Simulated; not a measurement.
Two structures of C₂H₈AlN, closed shell, reached by relaxing down either side of one saddle point (PBE0-D4/def2-TZVP). Energies are electronic, without zero-point energy. Computed with an electronic-structure code (basis: def2-TZVPP and def2-QZVPP); correlated methods freeze the cores. Extrapolation: Hartree–Fock as exp(−7.88 √X), correlation as X^−2.97. First:

```
12
angstrom
Al -0.8886 -0.6878 0.1308
C 0.4485 0.7417 0.0326
C 1.8366 0.3672 0.5549
N -2.2876 -0.6719 -0.9545
H -2.4733 0.0210 -1.6615
H -0.8029 -1.8951 1.1610
H 0.5140 1.0983 -1.0024
H 0.0599 1.5978 0.6006
H 2.5313 1.2122 0.5273
H 2.2873 -0.4373 -0.0334
H 1.7973 0.0149 1.5895
H -3.0224 -1.3609 -0.9451
```

Second:

```xyz
12
angstrom
Al -1.6009 -1.0748 0.5886
C 0.3840 1.1813 -0.0839
C 1.5175 0.1769 0.0257
N -2.3223 -1.7555 -0.7047
H -0.4661 0.7747 -0.6527
H -1.2388 -0.7459 2.0714
H 0.6950 2.0778 -0.6250
H 0.0277 1.5045 0.8980
H 2.3762 0.6066 0.5452
H 1.8493 -0.1560 -0.9592
H 1.2274 -0.7188 0.5867
H -2.4490 -1.8709 -1.6902
```

(1) Which bonds change from the first to the second?

(2) Give the saddle point's structure and its height above each. (To be estimated.)

T1 diagnostic: at most 0.021.

Answers

(1) C₂H₈AlN ([CH3][CH2][AlH][NH2]) → AlNH₂ ([NH][AlH]) + C₂H₆ (CC); bonds formed: C2–H5; bonds broken: Al1–C2, N4–H5.

(2) By the calculation: 3.146 eV above the first and 0.659 eV above the second (CCSD(T) at an estimated basis limit (MP2 extrapolated from triple and quadruple zeta, plus CCSD(T) − MP2 in triple zeta)).
Al1  (-1.280, -0.712, 0.627)
C2  (0.138, 0.786, -0.023)
C3  (1.526, 0.165, 0.086)
N4  (-1.771, -0.897, -0.974)
H5  (-0.701, 0.121, -0.794)
H6  (-1.175, -0.955, 2.185)
H7  (0.125, 1.605, -0.748)
H8  (-0.152, 1.291, 0.915)
H9  (2.298, 0.907, 0.304)
H10  (1.791, -0.335, -0.848)
H11  (1.581, -0.591, 0.878)
H12  (-2.379, -1.386, -1.609)
(Å)

Labels in which every atom is bracketed show which atoms are joined, not bond orders.

For scale, one of the runs: CCSD(T)/def2-TZVPP, 247 basis functions, launched by `dft run in.yaml --threads 4 --pin off --events-out ev --progress --plain --max-ram 9574MiB`. Time: 28 s of wall clock on 4 CPU threads of an AMD EPYC 9R45; the host was shared. Peak host memory: 5 GiB.
